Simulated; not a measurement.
Computed with an electronic-structure code on PBE0-D4/def2-TZVP structures; ΔE is electronic, products minus reactants. CBS: MP2 limit from def2 TZ/QZ plus the TZ coupled-cluster correction, frozen cores. Functionals use def2-TZVPP. Each species was taken in one conformer, which may not be the lowest.

Reaction (ligand exchange at the Si–O bond): `O[Si](Cl)(Cl)O[SiH3]` + `NC(N)(F)F` → `NC(F)(F)N[SiH3]` + `O[Si](O)(Cl)Cl`

`O[Si](Cl)(Cl)O[SiH3]`:

```xyz
10

O     1.832   -1.602   -0.239
Si    0.762   -0.508   -0.758
Cl    1.704    1.081   -1.622
Cl   -0.479   -1.309   -2.163
O    -0.075   -0.032    0.516
Si   -1.282    0.892    1.144
H     2.430   -1.993   -0.878
H    -1.360    0.596    2.592
H    -2.564    0.550    0.480
H    -0.969    2.326    0.928
```

`NC(N)(F)F`:

Z-matrix (Å, degrees):
```
C
N 1 1.402
F 1 1.376 2 107.1
N 1 1.402 2 111.1 3 125.2
F 1 1.376 2 114.1 3 -113.6
H 2 1.010 1 110.6 3 175.8
H 2 1.010 1 111.1 3 52.1
H 4 1.010 1 110.6 2 -59.0
H 4 1.011 1 111.1 2 177.2
```

`NC(F)(F)N[SiH3]`:

```xyz
12

N    -1.430   -0.272   -0.378
C    -0.780    0.434    0.653
F    -0.986   -0.272    1.812
F    -1.346    1.660    0.926
N     0.566    0.613    0.350
Si    1.474   -0.555   -0.564
H    -1.515    0.297   -1.210
H    -2.335   -0.605   -0.079
H     1.033    1.273    0.952
H     2.885   -0.121   -0.396
H     1.126   -0.513   -2.006
H     1.310   -1.940   -0.061
```

`O[Si](O)(Cl)Cl`:

```xyz
7

O     0.493   -1.212   -0.524
Si   -0.069    0.252   -0.110
O     0.650    0.726    1.257
Cl    0.354    1.660   -1.504
Cl   -2.100    0.152    0.092
H     0.036   -1.699   -1.212
H     0.637    0.121    2.001
```

```csv
level,ΔE (kcal/mol)
PBE-D4,12.6
ωB97M-V,13.9
HF/def2-TZVPP,18.5
MP2/def2-TZVPP,14.4
CCSD/def2-TZVPP,15.1
HF/def2-QZVPP,18.9
MP2/def2-QZVPP,14.6
MP2/CBS(def2),14.5
```

Problem. What does CCSD(T)/CBS give? (Best estimate.)

Solution. The program gave: +14.6 kcal/mol. The listed levels differ from it by -2.0, -0.7, 3.9, -0.2, 0.5, 4.3, 0.0, -0.1 kcal/mol.

Largest T1 diagnostic among the species: 0.011.

From PBE to PBE0 (25 % exact exchange), in def2-TZVPP and without D4, ΔE moves by +0.9 kcal/mol. In def2-TZVPP, CCSD(T) changes the Hartree–Fock value by −3.9 kcal/mol (the triples alone add −0.6 kcal/mol) and MP2 changes it by −4.1 kcal/mol.

CCSD(T)/CBS has its own doubt, a few kJ/mol and more with outer-core shells, so smaller differences from it don't rank the levels.

Wall-clock times of runs on species here (7 to 12 atoms): PBE0-D4/def2-TZVPP single point (4 runs), 1.2 to 9.6 s each on 2 to 4 threads, plus one NVIDIA H100 GPU for one of the runs; B97M-V/def2-TZVPP single point (2 runs), 3.3 to 5.5 s each on 2 to 4 threads; PBE0-D4/def2-TZVP relaxation (4 runs), 9.5 to 92 s each on 2 to 4 threads, plus one NVIDIA H100 GPU for one of the runs; CCSD(T)/def2-TZVPP single point (4 runs), 8.5 s to 7.5 min each on 2 to 4 threads, plus one NVIDIA H100 GPU for one of the runs. They ran on various AMD EPYC, Arm Neoverse and Intel Xeon processors. The hosts and some GPUs were shared with other jobs. The program was a development build.
